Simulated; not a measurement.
An input meant for C₄H₄MnO₁₀⁻ (charge -1, quintet).

```yaml
crystal:
  periodic: [false, false, false]
  atoms:
    - {symbol: C, position_ang: [-1.536186, 1.984541, 0.881843]}
    - {symbol: C, position_ang: [-1.065988, 2.716230, -0.422861]}
    - {symbol: C, position_ang: [0.324622, -2.595115, -0.973602]}
    - {symbol: C, position_ang: [0.600490, -1.914327, -2.357187]}
    - {symbol: Mn, position_ang: [-0.139750, 0.121418, -0.654783]}
    - {symbol: O, position_ang: [0.429963, -0.830072, 2.442522]}
    - {symbol: O, position_ang: [1.687693, 0.473148, 0.553184]}
    - {symbol: O, position_ang: [-1.200855, 0.695958, 0.869079]}
    - {symbol: O, position_ang: [-2.113623, 2.548348, 1.793169]}
    - {symbol: O, position_ang: [-1.298139, 3.893889, -0.631416]}
    - {symbol: O, position_ang: [-0.383646, 1.912645, -1.227183]}
    - {symbol: O, position_ang: [-0.118901, -1.712112, -0.077372]}
    - {symbol: O, position_ang: [0.503928, -3.777942, -0.755530]}
    - {symbol: O, position_ang: [0.954446, -2.545062, -3.337068]}
    - {symbol: O, position_ang: [0.409634, -0.603027, -2.312807]}
    - {symbol: H, position_ang: [0.257854, -1.533159, 1.764151]}
    - {symbol: H, position_ang: [-0.356460, -0.253208, 2.262359]}
    - {symbol: H, position_ang: [1.353973, -0.003377, 1.399667]}
    - {symbol: H, position_ang: [1.690954, 1.421227, 0.783864]}
basis:
  gaussian: {orbitals: cc-pVDZ, final_grid: {core_spheres: 1, valence_spheres: 1, degree: 5}}
total_charge: -1
magnetization: {spin_polarized: true, initial_magnetization: 4}
hamiltonian: {xc: {name: PBE}}
scf: {omitted_lower_state_checks: [starts]}
output: {forces: true}
```

```sh
$ dft run in.yaml --threads 2 --pin off --events-out ev --progress --plain --max-ram 22528MiB --backend cuda --devices 0, --max-vram 18GiB
```

Shortened log:

```
Functional definition: PBE
2816 factors; their error is unknown
mean field evaluation 1: about -55963.3011 eV, gradient 7.7e1 eV
mean field evaluation 2: about -55474.1528 eV, gradient 3.5e2 eV
mean field evaluation 4: about -55860.3350 eV, gradient 2.0e2 eV
mean field evaluation 8: about -55889.0773 eV, gradient 8.6e1 eV
mean field evaluation 16: about -55913.5221 eV, gradient 3.9e-2 eV
a density is far from that of the atoms, so the factors are made again for it
2678 factors; integrals over basis functions are off by at most 9.6e-4 eV
mean field evaluation 32: about -55983.3976 eV, gradient 9.0e-2 eV
mean field -55913.55229021 eV, -2054.7851470983 hartree, gradient 2.0e-5 eV, S^2 6.072334; 0 other end points of the search recorded, 0 dependent functions left out
reference -55913.55247148 eV, -2054.7851537598 hartree; 69, 65 occupied and 190, 194 virtual orbitals, 2678 factors
Total energy: -55913.55247148 eV, -2054.7851537598 hartree
Atom 0 at    -1.536186     1.984541     0.881843 Å, force    -4.320718     5.731797     9.005295 eV/Å
Atom 1 at    -1.065988     2.716230    -0.422861 Å, force    -2.068629     9.698234    -2.544683 eV/Å
Atom 2 at     0.324622    -2.595115    -0.973602 Å, force     2.498786   -11.866698     2.932420 eV/Å
Atom 3 at     0.600490    -1.914327    -2.357187 Å, force     2.821352    -4.088520    -9.556682 eV/Å
Atom 4 at    -0.139750     0.121418    -0.654783 Å, force    -1.680695     0.023453    12.498919 eV/Å
Atom 5 at     0.429963    -0.830072     2.442522 Å, force    -6.881241    -3.764110    -1.526140 eV/Å
Atom 6 at     1.687693     0.473148     0.553184 Å, force    -3.323126     4.701277     0.948742 eV/Å
Atom 7 at    -1.200855     0.695958     0.869079 Å, force    -1.579156    10.150090    -3.609450 eV/Å
Atom 8 at    -2.113623     2.548348     1.793169 Å, force    11.386874   -11.723770   -18.297370 eV/Å
Atom 9 at    -1.298139     3.893889    -0.631416 Å, force     4.532125   -23.418382     4.730040 eV/Å
Atom 10 at    -0.383646     1.912645    -1.227183 Å, force    -6.578938    14.881421     5.253370 eV/Å
Atom 11 at    -0.118901    -1.712112    -0.077372 Å, force     2.743543    -6.524305    -8.923958 eV/Å
Atom 12 at     0.503928    -3.777942    -0.755530 Å, force    -3.751668    23.770612    -4.428319 eV/Å
Atom 13 at     0.954446    -2.545062    -3.337068 Å, force    -7.035528    11.680958    19.863275 eV/Å
Atom 14 at     0.409634    -0.603027    -2.312807 Å, force     5.189256   -16.712486    -9.104542 eV/Å
Atom 15 at     0.257854    -1.533159     1.764151 Å, force     0.246954     3.664456     4.773675 eV/Å
Atom 16 at    -0.356460    -0.253208     2.262359 Å, force     4.658281    -3.194384     2.912958 eV/Å
Atom 17 at     1.353973    -0.003377     1.399667 Å, force     4.844175     3.252749    -3.417754 eV/Å
Atom 18 at     1.690954     1.421227     0.783864 Å, force    -1.701647    -6.262392    -1.509796 eV/Å
Dipole moment:     0.063876     0.041582     0.357504 e Å
Checks for a lower state left out: starts
```

(1) What is wrong with this run?

Answers

(1) The integration grid is far too coarse. Self-consistency was reached. The result belongs to that input, not to the species as meant. The highest occupied level of an anion often lies above zero with these methods, and sets without diffuse functions describe the outer electron poorly.

The calculation behind this (19 atoms in its input) needed 14 s of wall time on one NVIDIA H100 GPU, with 2 threads of AMD EPYC 7R13. The host and GPU were shared, so the time is rough. The program was a development build.
